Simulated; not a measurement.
C₄H₄CuN₃S⁺, that is Cu(IH)(NCS) with one electron fewer, relaxed as a doublet with UKS PBE-D4/def2-SVP, starting from the PBE-D4/def2-SVP geometry of the neutral singlet. Force threshold 0.02 eV/Å.

Start:

```xyz
13

Cu    0.801    0.202    1.342
C    -0.147   -0.038   -0.242
N     0.326   -0.079   -1.526
C    -0.676   -0.274   -2.463
C    -1.845   -0.362   -1.751
N    -1.492   -0.216   -0.419
H     1.318    0.025   -1.743
H    -0.487   -0.334   -3.538
H    -2.876   -0.514   -2.084
H    -2.145   -0.235    0.364
N     1.725    0.435    2.882
C     2.338    0.591    3.904
S     3.160    0.799    5.273
```

```
step  energy (eV)  largest force component (eV/Å)  SCF passes
   1  -64116.3403                           1.007          31
   2  -64116.3550                           0.462          35
   3  -64116.3600                           0.046          35
   4  -64116.3601                           0.021          28
   5  -64116.3601                           0.017          22
```

Force components are those of the run's own axes.

End:

| atom | x (Å) | y (Å) | z (Å) |
| --- | --- | --- | --- |
| Cu1 | 0.8120 | 0.2046 | 1.3583 |
| C2 | -0.1561 | -0.0397 | -0.2595 |
| N3 | 0.3227 | -0.0803 | -1.5374 |
| C4 | -0.6744 | -0.2745 | -2.4673 |
| C5 | -1.8499 | -0.3631 | -1.7509 |
| N6 | -1.4994 | -0.2171 | -0.4271 |
| H7 | 1.3143 | 0.0234 | -1.7658 |
| H8 | -0.4873 | -0.3351 | -3.5441 |
| H9 | -2.8810 | -0.5154 | -2.0854 |
| H10 | -2.1616 | -0.2377 | 0.3521 |
| N11 | 1.7392 | 0.4390 | 2.9063 |
| C12 | 2.3508 | 0.5941 | 3.9265 |
| S13 | 3.1708 | 0.8018 | 5.2944 |

By distances, no bond broke or formed. The bond that changes most is Cu1–C2, from 1.86 to 1.90 Å (atoms count from 1).

No frequencies were taken in this run, so the end may be a saddle point.

Run time 6.5 s (4 threads of AMD EPYC 9B45 on a shared host).
